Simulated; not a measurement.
The gradient vanishes at this geometry of ZrH3Cl (point group C2v).

```xyz
5

Zr     0.2207    -0.0002     0.0000
Cl     2.6406     0.0016     0.0000
H     -0.6116     1.6285     0.0000
H     -1.6384    -0.0006     0.0000
H     -0.6113    -1.6293     0.0000
```
Charge 0, spin multiplicity 1.

Minimum or saddle, according to PBE/def2-TZVP with def2 ECPs, restricted as run?

Saddle of order 2, 814i, 403i cm⁻¹. Modes (cm⁻¹): 814i, 403i, 120, 344, 715, 912 (the lowest ones). The lowest imaginary mode moves mainly H4, H3, H5. Stepping along it and relaxing lowers the energy by 44.4 kcal/mol: the bonds are kept, in a shape that is tetrahedral (that point against this one: Cl–Zr 2.32 against 2.42 Å; sorted bond angles differing by up to 72°), and the point group is then C3v (minimum).
